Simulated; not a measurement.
Reactions of BrGeH4OP (`[OH][GeH]([PH2])[Br]`).

Computed with an electronic-structure code on PBE0-D4/def2-TZVP structures; ΔE is electronic, products minus reactants. CCSD(T)/CBS is the MP2 limit (def2-TZVPP, def2-QZVPP) plus CCSD(T) − MP2 in def2-TZVPP, frozen cores. Functionals use def2-TZVPP. For Br, Ge outer-core shells are correlated without core-valence functions, which leaves a few kJ/mol of doubt a bond. Scalar relativity is left out up to krypton. Each species was taken in one conformer, which may not be the lowest.

| reaction | B97M-V (kJ/mol) | r2SCAN-D4 (kJ/mol) | CCSD(T)/CBS(def2) (kJ/mol) |
| --- | --- | --- | --- |
| `[OH][GeH]([PH2])[Br]` + `OCS` → `OCSP` + `[OH][GeH2][Br]` | 8 | 9 | 14 |
| `[OH][GeH]([PH2])[Br]` + `CBN` → `CB(N)P` + `[OH][GeH2][Br]` | 14 | 19 | 20 |
| `[OH][GeH]([PH2])[Br]` + `N=C(O)O` → `OC(O)=NP` + `[OH][GeH2][Br]` | 42 | 43 | 46 |
| `[OH][GeH]([PH2])[Br]` + `O[SiH2]O` → `O[SiH2]OP` + `[OH][GeH2][Br]` | 45 | 50 | 48 |
| `[OH][GeH]([PH2])[Br]` + `N=C(F)F` → `FC(F)=NP` + `[OH][GeH2][Br]` | 56 | 57 | 59 |
| `[OH][GeH]([PH2])[Br]` + `C#C[SiH3]` → `[OH][GeH2][Br]` + `C#C[SiH2]P` | 4 | 8 | 10 |

Largest T1 diagnostic: 0.014, for `OC(O)=NP`.

Wall-clock times of runs on species here (5 to 11 atoms): PBE0-D4/def2-TZVPP single point (14 runs), 0.85 to 7 s each; PBE0-D4/def2-TZVP vibrational analysis (14 runs), 27 s to 4.5 min each. They ran on 2 to 4 threads of various AMD EPYC, Arm Neoverse and Intel Xeon processors (where recorded). Some hosts were shared, so the times are rough. The program was a development build.
